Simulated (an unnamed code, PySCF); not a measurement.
Reaction R1 + R2 → P1 + P2, each structure at its B3LYP-D3(BJ)/def2-TZVP stationary point, reached from a drawn start (curvature not checked).
R1, Cl3Ti (SMILES [Cl][Ti]([Cl])[Cl]) (charge 0, multiplicity 2, Z-matrix in Å and degrees):
```
Ti
Cl 1 2.2020
Cl 1 2.2020 2 120.00
Cl 1 2.2020 2 120.00 3 180.00
```
P1, Cl2Ti (SMILES [Cl][Ti][Cl]) (charge 0, multiplicity 3):
```xyz
3

Ti     0.000     0.000     0.000
Cl     0.000     0.000     2.249
Cl     0.000     0.000    -2.249
```
R2: H atom, charge 0, multiplicity 2.
P2, HCl (SMILES Cl) (charge 0, multiplicity 1, Z-matrix in Å and degrees):
```
Cl
H 1 1.2820
```

```json
[
 {"level": "HF/def2-SVPD", "reaction energy (kJ/mol)": "-85.0", "cost": "-"},
 {"level": "HF/def2-TZVPPD", "reaction energy (kJ/mol)": "-63.8", "cost": "-"},
 {"level": "HF/def2-QZVPPD", "reaction energy (kJ/mol)": "-62.5", "cost": "-"},
 {"level": "SVWN5/def2-TZVPPD", "reaction energy (kJ/mol)": "31.2", "cost": "×0.7"},
 {"level": "PBE/def2-TZVPPD", "reaction energy (kJ/mol)": "22.9", "cost": "×1"},
 {"level": "BLYP/def2-TZVPPD", "reaction energy (kJ/mol)": "7.4", "cost": "×1"},
 {"level": "revPBE/def2-TZVPPD", "reaction energy (kJ/mol)": "10.4", "cost": "×1"},
 {"level": "r2SCAN/def2-TZVPPD", "reaction energy (kJ/mol)": "11.4", "cost": "×2"},
 {"level": "B97M-V/def2-TZVPPD", "reaction energy (kJ/mol)": "-2.3", "cost": "×3"},
 {"level": "B3LYP/def2-TZVPPD", "reaction energy (kJ/mol)": "-19.3", "cost": "×0.7"},
 {"level": "PBE0/def2-TZVPPD", "reaction energy (kJ/mol)": "-11.5", "cost": "×0.6"},
 {"level": "BHLYP/def2-TZVPPD", "reaction energy (kJ/mol)": "-51.8", "cost": "×0.8"},
 {"level": "M06-2X/def2-TZVPPD", "reaction energy (kJ/mol)": "-27.6", "cost": "-"},
 {"level": "CAM-B3LYP/def2-TZVPPD", "reaction energy (kJ/mol)": "-30.5", "cost": "×0.9"},
 {"level": "wB97X-V/def2-TZVPPD", "reaction energy (kJ/mol)": "-19.4", "cost": "×2"},
 {"level": "wB97M-V/def2-TZVPPD", "reaction energy (kJ/mol)": "-23.0", "cost": "×2"},
 {"level": "B2PLYP/def2-TZVPPD", "reaction energy (kJ/mol)": "-15.1", "cost": "×0.8"},
 {"level": "MP2/def2-SVPD", "reaction energy (kJ/mol)": "-33.0", "cost": "-"},
 {"level": "MP2/def2-TZVPPD", "reaction energy (kJ/mol)": "-14.6", "cost": "-"},
 {"level": "MP2/def2-QZVPPD", "reaction energy (kJ/mol)": "-12.5", "cost": "×2"},
 {"level": "MP2/CBS(def2-TZVPPD, def2-QZVPPD)", "reaction energy (kJ/mol)": "-12.0", "cost": "-"},
 {"level": "SCS-MP2/def2-SVPD", "reaction energy (kJ/mol)": "-44.4", "cost": "-"},
 {"level": "SCS-MP2/def2-TZVPPD", "reaction energy (kJ/mol)": "-23.6", "cost": "-"},
 {"level": "SCS-MP2/def2-QZVPPD", "reaction energy (kJ/mol)": "-20.8", "cost": "-"},
 {"level": "CCSD/def2-SVPD", "reaction energy (kJ/mol)": "-61.7", "cost": "-"},
 {"level": "CCSD/def2-TZVPPD", "reaction energy (kJ/mol)": "-46.8", "cost": "-"},
 {"level": "CCSD(T)/def2-SVPD", "reaction energy (kJ/mol)": "-40.3", "cost": "×0.8"},
 {"level": "CCSD(T)/def2-TZVPPD", "reaction energy (kJ/mol)": "-25.9", "cost": "×4"},
 {"level": "MP2/CBS(def2-TZVPPD, def2-QZVPPD) + ΔCCSD(T)/def2-TZVPPD", "reaction energy (kJ/mol)": "-23.3", "cost": "×6"}
]
```

P less R. No zero-point or thermal terms; singlets are restricted closed shells; open shells are unrestricted; no spin–orbit coupling. The spin states of the d-block species are the ones drawn and need not be the lowest.

Frozen-core correlation throughout. CBS(a, b) extrapolates the correlation energy as X⁻³ and adds the Hartree–Fock energy of set b.

Programs: unnamed code (Gaussian orbitals); PySCF for M06-2X. No computed number here is a measurement.

Costs are rough ratios of core time to PBE/def2-TZVPPD (about 2.4 min over the structures, on one shared machine); a dash marks a level with no comparable run of its own.

The unnamed code is an electronic-structure program.
